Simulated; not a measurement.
C2H3ClSSi, SMILES `Cl[SiH2]C1=CS1`. The species carries charge 0 and has multiplicity 1.

Cartesian coordinates in Å:
```
Cl -2.629 0.115 -0.364
Si -0.957 0.115 0.819
C 0.519 -0.047 -0.239
C 1.260 -0.167 -1.277
S 2.387 -0.122 0.108
H -1.014 -1.036 1.744
H -0.882 1.393 1.558
H 1.318 -0.252 -2.349
```

Give the diagnostics of a CCSD(T)/def2-TZVPP run (frozen core). (Best estimate.)

Computed: T1 = 0.0118, largest single amplitude 0.018, largest double 0.043, (T) share of the correlation energy 4.9 %, 10 CCSD cycles. The RHF solution is unstable towards an unrestricted one. T1 lies under the customary mark of 0.02 for closed shells.
